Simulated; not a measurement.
A set of 12 reactions (ligand exchange), with CCSD(T)/CBS values in kJ/mol:

```csv
reaction,ΔE
`[F][Zn][O][SiH3]` + CH₃OH → `C[O][Zn][F]` + `O[SiH3]`,31.5
`[Cl][Zr]([Cl])([Br])[Br]` + HCl → `[Cl][Zr]([Cl])([Cl])[Br]` + HBr,3.8
`C[O][Al]([NH2])[SiH3]` + `C=C[SiH2]N` → `C=C[SiH2]N[SiH3]` + `C[O][AlH][NH2]`,-48.2
`B[SiH](F)OC` + H₂Se → `B[SiH](F)[SeH]` + CH₃OH,24.5
`[CH3][Al]([Cl])[SiH](O)F` + NH₃ → `N[SiH](O)F` + `[CH3][AlH][Cl]`,-90.8
`O[SiH2]S[SiH](O)O` + `OCS` → `O[SiH2]OCS` + `O[SiH](O)S`,-41.2
`C[SiH2]S[SiH2]Cl` + H–F → `F[SiH2]S[SiH2]Cl` + CH₄,-138.3
`B[SiH](F)OC` + H₂S → `B[SiH](F)S` + CH₃OH,37.4
`C[SiH2][B](N)[AlH2]` + H₂S → `[AlH2][SH]` + `C[SiH2]BN`,-152.1
`[OH][InH][SH]` + NH₃ → `[NH2][InH][OH]` + H₂S,81.4
`O[B]([GeH3])CCl` + HCl → `OB(Cl)CCl` + GeH₄,-109.7
`[OH][GeH2][CH2][SiH](O)F` + `SS` → `[OH][GeH2][S]S` + `C[SiH](O)F`,-36.0
```

Program: an electronic-structure code. Geometries: PBE0-D4/def2-TZVP. ΔE: electronic, gas phase. CCSD(T)/CBS adds triple-zeta CCSD(T) − MP2 to the extrapolated MP2 energy (def2 sets, frozen cores). This one scheme is used for every species. DFT in def2-TZVPP. B3LYP here is the variant with VWN-RPA as its local correlation; programs differ in this. Elements past krypton have def2 core potentials. For Br, Ge, In, Se, Zr outer-core shells are correlated without core-valence functions, which leaves a few kJ/mol of doubt a bond. Scalar relativity is left out up to krypton. One conformer a species, not always the lowest. Close contacts that the SMILES don't draw, and that count in the energies: Se···B 2.25 Å in `B[SiH](F)[SeH]`; S···B 2.08 Å in `B[SiH](F)S`.

Task: Give the mean, mean absolute and largest difference (level minus CCSD(T)/CBS, kJ/mol) for: r2SCAN-D4, PBE0-D4, B3LYP-D4, ωB97M-V, B2PLYP, PBE, r2SCAN, PBE0, B3LYP, HF/def2-TZVPP, MP2/def2-TZVPP, MP2/def2-QZVPP, HF/CBS(def2), MP2/CBS(def2). (Best estimate.)

Result: The calculation gave: 
```tsv
level	mean	mean absolute	largest
r2SCAN-D4	-5.1	8.1	-23.1
PBE0-D4	-1.1	10.5	-28.9
B3LYP-D4	-1.3	3.9	-8.4
ωB97M-V	-3.4	3.8	-8.3
B2PLYP	-3.0	4.9	-11.7
PBE	-3.7	14.5	-43.2
r2SCAN	-5.6	8.4	-23.4
PBE0	-2.3	9.8	-28.2
B3LYP	-3.0	6.1	-15.4
HF/def2-TZVPP	2.6	23.3	70.9
MP2/def2-TZVPP	-3.5	4.2	-8.4
MP2/def2-QZVPP	-3.8	4.6	-9.7
HF/CBS(def2)	2.3	24.4	73.6
MP2/CBS(def2)	-3.8	5.3	-10.2
```

The largest T1 diagnostic in the set is 0.017, for `C[O][Zn][F]` (customary mark 0.02).

CCSD(T)/CBS is a level of theory with its own doubt, and the functionals carry their triple-zeta basis error, so these figures describe this set and don't rank the functionals.

Wall-clock times of runs on species here (2 to 14 atoms): PBE0-D4/def2-TZVPP single point (41 runs), 0.15 to 9.6 s each on 2 to 8 threads, plus one NVIDIA H100 GPU for 2 of the runs; B97M-V/def2-TZVPP single point (30 runs), 0.45 to 49 s each on 2 to 8 threads; CCSD(T)/def2-TZVPP single point (39 runs), 0.25 s to 11 min each on 2 to 8 threads, plus one NVIDIA H100 GPU for 7 of the runs; PBE0-D4/def2-TZVP vibrational analysis (28 runs), 1.2 s to 5.3 min each on 2 to 8 threads. They ran on various AMD EPYC, Arm Neoverse and Intel Xeon processors (where recorded). Some hosts and some GPUs were shared, and the program was a development build.
